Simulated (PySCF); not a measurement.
Intended: C2H7AlClN (SMILES C[N](C)[AlH][Cl]), singlet, at a GFN2-xTB geometry (such geometries of metal compounds can be far from the true shape), PySCF with PBE0/6-31G, IEF-PCM(water).

PySCF was given this input:
```python
from pyscf import gto, scf, dft, solvent

mol = gto.Mole()
mol.atom = '''
    Al    0.13765878   -0.57933650    0.60181698
    H    -0.29478024   -1.14497903    1.95030977
    Cl    1.69930794   -1.39368064   -0.38876990
    N    -0.84389788    0.81170745    0.03069571
    C    -0.69934674    1.57307872   -1.19710530
    C    -1.93874350    1.28651852    0.85567646
    H    -1.60784137    1.51267149   -1.80792882
    H    -0.50264689    2.63056018   -0.98459878
    H     0.13579269    1.17152406   -1.77293525
    H    -1.79022292    2.33128330    1.15106395
    H    -2.89596147    1.21284429    0.32732861
    H    -1.98631232    0.67050545    1.75593128
'''
mol.basis = '6-31g'
mol.verbose = 4
mol.build()

mf = dft.RKS(mol)
mf.xc = 'pbe0'
mf.PCM()
mf.kernel()
```

The log (banner, timings and long lists left out):

```
PySCF version 2.14.0

[INPUT] verbose = 4
[INPUT] num. atoms = 12
[INPUT] num. electrons = 56
[INPUT] charge = 0
[INPUT] spin (= nelec alpha-beta = 2S) = 0
[INPUT] symmetry False subgroup None
[INPUT] Mole.unit = angstrom
[INPUT] Symbol           X                Y                Z      unit          X                Y                Z       unit  Magmom
[INPUT]  1 Al     0.137658780000  -0.579336500000   0.601816980000 AA    0.260137392842  -1.094787318964   1.137269269313 Bohr   0.0
[INPUT]  2 H     -0.294780240000  -1.144979030000   1.950309770000 AA   -0.557053920534  -2.163696785070   3.685551323363 Bohr   0.0
[INPUT]  3 Cl     1.699307940000  -1.393680640000  -0.388769900000 AA    3.211226607899  -2.633674714709  -0.734668636475 Bohr   0.0
[INPUT]  4 N     -0.843897880000   0.811707450000   0.030695710000 AA   -1.594735870301   1.533904773769   0.058006485099 Bohr   0.0
[INPUT]  5 C     -0.699346740000   1.573078720000  -1.197105300000 AA   -1.321573804707   2.972687953181  -2.262201159265 Bohr   0.0
[INPUT]  6 C     -1.938743500000   1.286518520000   0.855676460000 AA   -3.663694240781   2.431167656981   1.616994160637 Bohr   0.0
[INPUT]  7 H     -1.607841370000   1.512671490000  -1.807928820000 AA   -3.038379841045   2.858534832538  -3.416490322508 Bohr   0.0
[INPUT]  8 H     -0.502646890000   2.630560180000  -0.984598780000 AA   -0.949864959464   4.971038294387  -1.860622036781 Bohr   0.0
[INPUT]  9 H      0.135792690000   1.171524060000  -1.772935250000 AA    0.256610993818   2.213859621739  -3.350362059087 Bohr   0.0
[INPUT] 10 H     -1.790222920000   2.331283300000   1.151063950000 AA   -3.383031020719   4.405486955772   2.175195617360 Bohr   0.0
[INPUT] 11 H     -2.895961470000   1.212844290000   0.327328610000 AA   -5.472574045593   2.291943539843   0.618561425635 Bohr   0.0
[INPUT] 12 H     -1.986312320000   0.670505450000   1.755931280000 AA   -3.753586282649   1.267071665528   3.318229212757 Bohr   0.0

nuclear repulsion = 269.574182300787
number of shells = 43
number of NR pGTOs = 186
number of NR cGTOs = 67
basis = 6-31g
ecp = {}

******** <class 'pyscf.dft.rks.RKS'> ********
method = RKS
initial guess = minao
damping factor = 0
level_shift factor = 0
DIIS = <class 'pyscf.scf.diis.CDIIS'>
diis_start_cycle = 1
diis_space = 8
diis_damp = 0
SCF conv_tol = 1e-09
SCF conv_tol_grad = None
SCF max_cycles = 50
direct_scf = True
direct_scf_tol = 1e-13
XC library pyscf.dft.libxc version 7.1.2
    S. Lehtola, C. Steigemann, M. J. T. Oliveira, and M. A. L. Marques,  SoftwareX 7, 1–5 (2018)
XC functionals = pbe0
    C. Adamo and V. Barone,  J. Chem. Phys. 110, 6158 (1999)
    M. Ernzerhof and G. E. Scuseria,  J. Chem. Phys. 110, 5029 (1999)
radial grids:
    Treutler-Ahlrichs [JCP 102, 346 (1995); DOI:10.1063/1.469408] (M4) radial grids

becke partition: Becke, JCP 88, 2547 (1988); DOI:10.1063/1.454033
pruning grids: <function nwchem_prune>
grids dens level: 3
symmetrized grids: False
atomic radii adjust function: <function treutler_atomic_radii_adjust>
small_rho_cutoff = 0
Set gradient conv threshold to 3.16228e-05
Initial guess from minao.
tot grids = 148856
init E= -837.673509551446
  HOMO = -0.26395283357231  LUMO = -0.0464446784451602  gap/eV = 5.91870
cycle= 1 E= -837.292021744052  delta_E= 0.381  |g|= 0.401  |ddm|= 3.06
  HOMO = -0.174587118716714  LUMO = -0.0116895807125748  gap/eV = 4.43267
cycle= 2 E= -837.236425988146  delta_E= 0.0556  |g|= 0.629  |ddm|= 1.16
  HOMO = -0.249497835483975  LUMO = -0.0248333689009432  gap/eV = 6.11343
cycle= 3 E= -837.33880154252  delta_E= -0.102  |g|= 0.109  |ddm|= 0.689
  HOMO = -0.237395760614572  LUMO = -0.0214021528432584  gap/eV = 5.87749
cycle= 4 E= -837.341905683922  delta_E= -0.0031  |g|= 0.0166  |ddm|= 0.139
  HOMO = -0.238067281203271  LUMO = -0.0218212818740509  gap/eV = 5.88435
cycle= 5 E= -837.341984834436  delta_E= -7.92e-05  |g|= 0.00275  |ddm|= 0.0241
  HOMO = -0.238505138331577  LUMO = -0.0217664425352186  gap/eV = 5.89776
cycle= 6 E= -837.341987410045  delta_E= -2.58e-06  |g|= 0.000958  |ddm|= 0.00472
  HOMO = -0.238508277151578  LUMO = -0.0217465510861203  gap/eV = 5.89839
cycle= 7 E= -837.341987640049  delta_E= -2.3e-07  |g|= 0.000164  |ddm|= 0.00108
  HOMO = -0.238522812430219  LUMO = -0.0217475919782502  gap/eV = 5.89875
cycle= 8 E= -837.341987649583  delta_E= -9.53e-09  |g|= 1.25e-05  |ddm|= 0.000274
  HOMO = -0.238521092143051  LUMO = -0.0217492850591738  gap/eV = 5.89866
cycle= 9 E= -837.341987649648  delta_E= -6.46e-11  |g|= 2.42e-06  |ddm|= 2.82e-05
  HOMO = -0.238520806097035  LUMO = -0.0217484531112975  gap/eV = 5.89868
Extra cycle  E= -837.341987649642  delta_E= 5.68e-12  |g|= 1.48e-06  |ddm|= 8.64e-06
converged SCF energy = -837.341987649642
```

What went wrong, and how is it mended?

mf.PCM() returns a new object, which wasn't kept. The run ends without an error, but with the wrong result: -837.34199 Eh against -837.34901 Eh for the correct input (4.41 kcal/mol). Mend: mf = mf.PCM().
```diff
 mf.xc = 'pbe0'
-mf.PCM()
+mf = mf.PCM()
+mf.with_solvent.method = 'IEF-PCM'
+mf.with_solvent.eps = 78.3553
 mf.kernel()
```
